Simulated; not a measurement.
Program: an electronic-structure code. Geometries: PBE0-D4/def2-TZVP. ΔE: electronic, gas phase. CCSD(T)/CBS is the MP2 limit (def2-TZVPP, def2-QZVPP) plus CCSD(T) − MP2 in def2-TZVPP, frozen cores. Functionals use def2-TZVPP. B3LYP here is the variant with VWN-RPA as its local correlation; programs differ in this. One conformer a species, not always the lowest.

Reaction (redistribution): `CO[SiH](O)O` + `B[SiH2]O[SiH2]F` → `B[SiH](O)OC` + `O[SiH2]O[SiH2]F`

```csv
level,ΔE (kJ/mol)
r2SCAN-D4,17.5
ωB97M-V,15.1
PBE0,15.3
B3LYP,12.4
MP2/def2-TZVPP,11.8
SCS-MP2/def2-TZVPP,11.0
CCSD(T)/def2-TZVPP,13.7
MP2/def2-QZVPP,11.9
```

Question: What does CCSD(T)/CBS give? (Best estimate.)

Answer: Computed: +14.1 kJ/mol. The listed levels differ from it by 3.4, 1.0, 1.2, -1.7, -2.3, -3.1, -0.4, -2.2 kJ/mol.

Largest T1 diagnostic among the species: 0.012.

CCSD(T)/CBS has its own doubt, a few kJ/mol and more with outer-core shells, so smaller differences from it don't rank the levels.

Wall-clock times of runs on species here: PBE0-D4/def2-TZVP vibrational analysis (2 runs), 2 to 2.6 min each. They ran on 4 threads of Arm Neoverse V1 (where recorded). Some shared hosts; development build.
